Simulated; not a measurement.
`B[SiH](C)Cl` + `C#C[SiH2]O` → `BO[SiH2]C#C` + `C[SiH2]Cl` at 400 K and 1 bar (cleavage of the B–Si bond).

Gas-phase electronic energies from the program, PBE0-D4/def2-TZVP geometries. CBS: MP2 limit from def2 TZ/QZ plus the TZ coupled-cluster correction, frozen cores. One conformer a species, not always the lowest.

```json
{"species": "`B[SiH](C)Cl`", "CCSD(T)/CBS energy (Eh)": "-815.33808", "H − E (kJ/mol)": "209.0", "S (J/(mol·K))": "376.1"}
{"species": "`C#C[SiH2]O`", "CCSD(T)/CBS energy (Eh)": "-442.75166", "H − E (kJ/mol)": "159.5", "S (J/(mol·K))": "337.5"}
{"species": "`BO[SiH2]C#C`", "CCSD(T)/CBS energy (Eh)": "-468.17507", "H − E (kJ/mol)": "196.9", "S (J/(mol·K))": "378.6"}
{"species": "`C[SiH2]Cl`", "CCSD(T)/CBS energy (Eh)": "-789.97638", "H − E (kJ/mol)": "169.2", "S (J/(mol·K))": "322.9"}
```

H − E and S are ideal-gas, rigid-rotor, harmonic terms from PBE0-D4/def2-TZVP, for one conformer and one mirror image of each species. 1 Eh = 2625.50 kJ/mol, R = 8.31446 J/(mol·K).

Question: By hand: ΔE, ΔH, ΔS and ΔG.

Answer: ΔE = (-468.17507) + (-789.97638) − (-815.33808) − (-442.75166) = -0.06171 Eh = -162.0 kJ/mol. Δ(H − E) = 196.9 + 169.2 − 209.0 − 159.5 = -2.4, so ΔH = -164.4 kJ/mol. ΔS = 378.6 + 322.9 − 376.1 − 337.5 = -12.1 J/(mol·K). ΔG = -164.4 − 400 × (-12.1)/1000 = -159.6 kJ/mol.

Question: By hand: the equilibrium constant, and the temperature at which ΔG would vanish if ΔH and ΔS stayed fixed.

Answer: log₁₀ K = −ΔG/(RT ln 10) = 20.8. ΔG = 0 at ΔH/ΔS = 13587 K, far beyond where these terms or the molecules hold.

The number of gas molecules stays the same, so ΔS is small and ΔH decides. A doubt of 5 kJ/mol in ΔE shifts log₁₀ K by 0.7 here. Other conformers and mirror images would add mixing entropy, several J/(mol·K) or more a flexible species. Modes under 60 cm⁻¹, often nearly free rotors, make the harmonic entropy too high. These are equilibria of isolated gas molecules and say nothing of rates. Largest T1 diagnostic: 0.014 (customary marks: 0.02 for closed shells, 0.045 for open ones).

Wall-clock times of runs on species here (8 to 10 atoms): PBE0-D4/def2-TZVP relaxation (4 runs), 17 to 86 s each; PBE0-D4/def2-TZVP vibrational analysis (4 runs), 74 s to 2.7 min each. They ran on 2 threads of various Arm Neoverse and Intel Xeon processors (where recorded). Some hosts were shared, and the program was a development build.
